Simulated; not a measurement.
The numbers below are computed, except where a source is named.
Charge is removed step by step from the 5p3/2 level of Np, starting from [Kr] 4d10 4f14 5s2 5p(1/2: 2, 3/2: 4) 5d10 5f4 6s2 6p6 6d1 7s2. Code: a radial shooting solver on a logarithmic mesh with Libxc functionals. Model: Dirac Kohn-Sham, PBEsol, spin-unpolarised, spherical densities, finite nucleus; open shells fill j = l - 1/2 first; Fermi nuclear charge, rms radius 5.7436 fm.

| removed (e) | E - E(0) (eV) | eigenvalue (eV) | E minus straight line (eV) |
|---|---|---|---|
| 0 | 0.000 | -201.43 | 0.000 |
| 0.1 | 20.218 | -202.94 | -0.722 |
| 0.2 | 40.589 | -204.48 | -1.293 |
| 0.3 | 61.115 | -206.05 | -1.707 |
| 0.4 | 81.800 | -207.66 | -1.963 |
| 0.5 | 102.65 | -209.29 | -2.056 |
| 0.6 | 123.66 | -210.95 | -1.985 |
| 0.7 | 144.84 | -212.64 | -1.746 |
| 0.8 | 166.19 | -214.35 | -1.337 |
| 0.9 | 187.71 | -216.09 | -0.756 |
| 1 | 209.41 | -217.85 | 0.000 |

Removing the whole electron costs 209.41 eV by Delta-SCF, against 201.43 eV from minus the eigenvalue at the starting occupation. Slater's transition state (half an electron removed) gives 209.29 eV. Integrating minus the eigenvalue over the occupation (Janak's theorem) gives 209.41 eV. The mean slope of the eigenvalue, de/dn, is 16.4 eV per electron.

Time and hardware: 11 timed runs behind this needed 0.28 to 0.3 s of wall time each (median 0.29 s), on one thread (processor not recorded).
